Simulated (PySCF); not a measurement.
Species: C4H4F3S (doublet state).
Numbering: `[CH3:1][S:2]/[C:3]=[CH:4]\[C:5]([F:6])([F:7])[F:8]` (hydrogens: H9, H10, H11 on C1; H12 on C4)

Cartesian coordinates in Å at the GFN2-xTB level; atoms count from 1:
```xyz
12
C4H4F3S angstrom
C     -2.564   -0.359    0.017
S     -0.981   -0.740   -0.825
C     -0.109    0.603   -0.370
C      1.114    0.913   -0.017
C      2.158   -0.107    0.369
F      1.835   -0.769    1.498
F      2.339   -1.048   -0.573
F      3.353    0.457    0.588
H     -2.946    0.583   -0.363
H     -2.396   -0.301    1.087
H     -3.246   -1.169   -0.217
H      1.445    1.937    0.077
```

The hyperfine couplings belong to this conformer and change with its torsions.

Level of theory: PySCF 2.14.0, UKS B3LYP, pcH-1 on C F H S, non-relativistic, mean-field spin-orbit, GIAO. Geometry: GFN2-xTB, one conformer, isolated molecule. The geometry wasn't refined by DFT: couplings that depend on bond lengths, twists or pyramidal angles can differ widely from those at the functional's own minimum. The frame is twisted about the C3–C4 bond at this geometry (dihedral S2–C3–C4–C5 = -14°); couplings at other torsion angles weren't computed. No stability test was run, so a lower SCF solution isn't excluded.

What is the g tensor, term by term?

| Δg (ppm) | 1 | 2 | 3 |
| --- | --- | --- | --- |
| relativistic mass correction | -183 | -183 | -183 |
| gauge correction | 14 | 38 | 10 |
| orbital Zeeman/spin–orbit | -973 | 582 | 3729 |
| total | -1141 | 437 | 3556 |

So g = 2.00118, 2.00276, 2.00588 and g_iso = 2.00327; the tensor is rhombic: the two nearest values differ by 34 % of g3 − g1. Axes: g2 points within 11° of the S2–C3 bond.

At 94.447 GHz, how far is the centre of the isotropic spectrum from where a free electron (g = 2.002319) resonates?

B = hν/(g μB) with μB/h = 13.99624 MHz/mT gives 3370.10 mT for the free electron and 3368.50 mT at g_iso, 1.60 mT lower.

How much does each term add to the isotropic shift?

The orbital-Zeeman/spin–orbit term 1113, the mass correction -183 and the gauge correction 21 ppm, for a total of 951 ppm. The orbital-Zeeman/spin–orbit term is the largest in size. The mass correction is the same along every axis, so the anisotropy comes from the other two: their spans along these axes are 28 (gauge) and 4702 ppm (orbital Zeeman/spin–orbit).

In a frozen sample, at which fields do the three g values resonate at 9.5, 34, 94 and 263 GHz (hyperfine left aside), and which band first spreads them over more than twice a line width of 1.0 mT?

```
band    GHz  B(g3) mT  B(g2) mT  B(g1) mT  spread mT
   X    9.5    338.38    338.91    339.18       0.79
   Q   34.0   1211.05   1212.94   1213.90       2.84
   W   94.0   3348.21   3353.42   3356.07       7.86
   J  263.0   9367.86   9382.44   9389.85      21.99
```

The spread grows in proportion to the frequency. Q band is the first where it exceeds 2.0 mT.

The largest Mulliken spin populations are on C3 (+0.77) and S2 (+0.18).

The HOMO–LUMO gaps are 4.96 eV among the α and 4.29 eV among the β orbitals.

The PySCF run behind this (12 atoms in its input) took 80 s of wall time on one thread of Intel Xeon Platinum 8259CL, with a peak memory of 0.94 GiB. The host was shared with other jobs, which can slow a run.
